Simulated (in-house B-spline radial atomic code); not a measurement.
Mn⁷⁺. Computed with a B-spline radial atomic code. Model: all-electron spherical atom, spin shells full or empty, radial basis limit, no spin-orbit coupling: exact exchange with a local potential (Slater, KLI or optimised effective potential, whose far tail is KLI's), no correlation.

Exchange potential has not reached -1/r at the last radius.

The run also made RPA and GW results, which its time includes.

The Slater potential averages the orbital exchange potentials with the orbital densities as weights, KLI adds orbital constants, and the optimised effective potential minimises the exact-exchange energy among local potentials. So their energies lie above Hartree-Fock in the order OEP, KLI, Slater. All fall off as −1/r, unlike LDA and GGA exchange.

Command:
```bash
python run_gw.py task.json out
```
Settings (lengths in bohr, energies in hartree):
```
Z                      25
electrons              18
configuration          [Ne] 3s2 3p6
hamiltonian            nr
method                 kli
lmax                   9
spin_polarised         False
box_radius             8.41
intervals              67
```

Time taken, with all properties: 2.8 s on 1 thread of Arm Neoverse N1, with other jobs on the host.

Given: hamiltonian non-relativistic; mean-field start exchange-only KLI.

Computed: energy above Hartree-Fock 8.2099 millihartree; virial ratio -E/T less 1 -0.000132.

```csv
radius (bohr),r times exchange potential (hartree bohr)
0.002,-0.040357
0.00242,-0.048786
0.00293,-0.058988
0.00355,-0.071334
0.00429,-0.085971
0.0052,-0.1038
0.00629,-0.12487
0.00762,-0.15009
0.00922,-0.17964
0.0112,-0.21486
0.0135,-0.25374
0.0164,-0.29941
0.0198,-0.34798
0.024,-0.40045
0.029,-0.45235
0.0351,-0.50114
0.0425,-0.54145
0.0515,-0.56797
0.0623,-0.57762
0.0754,-0.57699
0.0913,-0.59127
0.111,-0.65734
0.134,-0.77173
0.162,-0.90299
0.196,?
0.237,-1.0788
0.287,-1.0698
0.348,-0.97199
0.421,-0.84955
0.509,-0.92043
0.617,?
0.747,-1.3059
0.904,-1.3857
1.09,-1.3795
1.32,-1.3154
1.6,-1.2309
1.94,-1.1532
```

(1) What belongs in the row 0.196?

(2) What belongs in the row 0.617?

| occupied | level (hartree) | Hartree-Fock level (hartree) |
| --- | --- | --- |
| 1s | -240.12 | -245.88 |
| 2s | -33.05 | -34.604 |
| 2p | -29.216 | -30.293 |
| 3s | ? | ? |
| 3p | -7.1798 | -7.1843 |

(3) What belongs in the row 3s?

```
empty  level (hartree)
   3d           -5.338
   4s          -3.5356
   4p           -3.157
   4d                ?
   4f          -2.1531
```

(4) What belongs in the row 4d?

Answers

(1) r times exchange potential (hartree bohr): -1.0152.

(2) r times exchange potential (hartree bohr): -1.1358.

(3) level (hartree): -8.3294; Hartree-Fock level (hartree): -8.6259.

(4) level (hartree): -2.5798.

The highest level, 3p, differs from Hartree-Fock by +0.12 eV and the deepest, 1s, by +157 eV: a local potential can match the highest level but can't give each shell its own exchange.
